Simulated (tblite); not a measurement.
Species: C7H14O2P (charge -1).
SMILES with atom numbers: `[CH3:1][CH:2]([CH3:3])[P@@:4](=[O:5])([O-:6])[CH:7]1[CH2:8][CH2:9][CH2:10]1` (hydrogens: H11, H12, H13 on C1; H14 on C2; H15, H16, H17 on C3; H18 on C7; H19, H20 on C8; H21, H22 on C9; H23, H24 on C10)

Cartesian coordinates in Å at the GFN2-xTB level; atoms count from 1:
```
atom  x, y, z in Å
C1     2.7099    1.3058    0.1980
C2     1.6037    0.3060    0.4798
C3     2.1137   -1.1203    0.3997
P4     0.3094    0.6548   -0.8470
O5    -0.2183    2.0353   -0.6563
O6     0.8522    0.2674   -2.1802
C7    -1.0141   -0.5725   -0.3452
C8    -1.7430   -0.2584    0.9650
C9    -3.0782   -0.2460    0.2111
C10   -2.3128   -0.3097   -1.1161
H11    3.5277    1.2402    0.9223
H12    3.1019    1.1232   -0.8018
H13    2.2949    2.3119    0.2137
H14    1.1744    0.5043    1.4680
H15    3.0329   -1.2473    0.9789
H16    1.3716   -1.8226    0.7760
H17    2.3174   -1.3588   -0.6425
H18   -0.6646   -1.6015   -0.4302
H19   -1.6496   -0.9926    1.7690
H20   -1.4638    0.7263    1.3370
H21   -3.6828   -1.1369    0.3972
H22   -3.7006    0.6370    0.3610
H23   -2.6330   -1.0772   -1.8220
H24   -2.2608    0.6515   -1.6279
```

Computed values, GFN2-xTB/tblite, gas phase, harmonic and unscaled. The method is semi-empirical: single wavenumbers can be off by several per cent or more. One conformer, not necessarily the lowest.

Harmonic wavenumbers (cm⁻¹): 37.4, 54.7, 67.0, 115.0, 162.8, 179.2, 191.3, 214.6, 226.4, 267.5, 310.6, 338.6, 418.6, 448.7, 504.6, 612.0, 658.7, 746.1, 808.1, 833.5, 932.8, 937.7, 968.2, 984.4, 988.2, 1002.8, 1029.9, 1037.1, 1079.8, 1090.2, 1113.7, 1151.2, 1178.1, 1185.3, 1190.6, 1218.5, 1226.2, 1230.0, 1248.9, 1253.2, 1262.0, 1271.1, 1311.8, 1392.3, 1402.9, 1463.8, 1468.5, 1488.8, 1493.9, 1500.5, 1505.1, 1512.2, 2906.7, 2927.9, 2930.0, 2940.5, 2945.8, 2953.4, 2969.6, 2970.2, 2988.0, 2999.5, 3007.9, 3011.5, 3021.4, 3022.9.

A = 1958, B = 822.2, C = 750.0 MHz; mass 161.073 u (most abundant isotopes); point group C1, symmetry number 1.

**Question.** What is the zero-point energy?

**Answer.** ½Σν̃ = 43955 cm⁻¹ = 125.67 kcal/mol.

**Question.** What is S at 350 K and 1 bar for an ideal gas of classical rigid rotors and harmonic oscillators?

**Answer.** Translation 41.96, rotation 30.44, vibration 44.41: S = 116.8 cal/(mol K).

**Question.** And Cp and H(350 K) − H(0)?

**Answer.** Cp = 51.55 cal/(mol K), of which vibrations give 43.61 (their classical limit is 66 R = 131.2); H(350 K) − H(0) = 10.65 kcal/mol without the zero-point energy, 7.87 from vibrations.

**Question.** What must be added to the electronic energy to get the Gibbs energy at 350 K and 1 bar?

**Answer.** ZPE + [H(350 K) − H(0)] − T·S = 125.67 + 10.65 − 40.89 = 95.43 kcal/mol.

**Question.** Blend soft modes into free rotors: weight 1/[1 + (100 cm⁻¹/ν̃)⁴] for the oscillator and the rest for a rotor with moment μB/(μ + B), μ = h/(8π²ν), B = 10⁻⁴⁴ kg m². What vibrational entropy results?

**Answer.** 40.26 cal/(mol K) in place of 44.41, which changes −T·S at 350 K by +1.45 kcal/mol.

**Question.** How do the functions run with temperature in this model?

**Answer.** 
| T (K) | S (cal/(mol K)) | Cp (cal/(mol K)) | H − H(0) (kcal/mol) | G − H(0) (kcal/mol) | ln q(vib) |
| --- | --- | --- | --- | --- | --- |
| 100 | 74.5 | 22.5 | 1.50 | -5.96 | 2.55 |
| 200 | 93.6 | 33.5 | 4.31 | -14.41 | 6.07 |
| 300 | 109.4 | 45.2 | 8.23 | -24.58 | 9.41 |
| 500 | 138.2 | 68.9 | 19.74 | -49.38 | 15.83 |
| 800 | 176.3 | 92.7 | 44.30 | -96.72 | 25.10 |
| 1000 | 198.1 | 103.1 | 63.93 | -134.21 | 30.90 |

q(vib) and H(0) count from the zero-point level.

**Question.** Which modes carry the vibrational entropy at 350 K?

**Answer.** 37.4 cm⁻¹: 5.71; 54.7 cm⁻¹: 4.96; 67.0 cm⁻¹: 4.56; 115.0 cm⁻¹: 3.49; 162.8 cm⁻¹: 2.82; 179.2 cm⁻¹: 2.64 cal/(mol K); the other 60 give 20.24 together.

Hindered rotation and anharmonicity are outside this model. Other conformers, if any are populated, would add a mixing term that is left out. The structure is chiral; the term R ln 2 for an equal mix with its mirror image is left out.
